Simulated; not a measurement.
Valence configurations of neutral copernicium (all share [Rn]). Method: scalar-relativistic Kohn-Sham, PBE, spin-unpolarised, spherical densities, finite nucleus; Fermi nuclear charge, rms radius 6.07 fm (estimated from 0.836 A^(1/3) + 0.57 fm); computed with a radial shooting solver on a logarithmic mesh with Libxc functionals. Energies are relative to 5f14 6d10 7s2; eigenvalues in eV.

valence                E (eV)    e(5f)    e(6d)   e(7p)    e(7s)
5f14 6d10 7s2           0.000  -72.549   -8.090       -   -9.266
5f14 6d9.5 7s2 7p0.5    3.901  -74.934  -10.006  -1.602  -10.691
5f14 6d10 7s1.5 7p0.5   4.304  -74.006   -9.454  -1.540  -10.395
5f14 6d9 7s2 7p1        8.399  -77.185  -11.749  -2.175  -11.931
5f14 6d9.5 7s1.5 7p1    8.554  -76.223  -11.181  -2.109  -11.632
5f14 6d10 7p2          18.502  -77.589  -12.689  -2.934        -
5f13 6d10 7s2 7p1      76.669  -83.743  -12.788  -2.166  -12.161
5f12 6d10 7s2 7p2      163.37  -94.937  -17.327  -3.222  -14.711

A standard periodic table (an extrapolation for this element) lists [Rn] 5f14 6d10 7s2 as the ground configuration; this level of theory agrees among the configurations tried. The energies are those of spherical spin-averaged densities, not of single terms.

Time and hardware: 8 timed runs behind this took 0.16 to 0.17 s of wall time each (median 0.17 s), on one thread (processor not recorded).
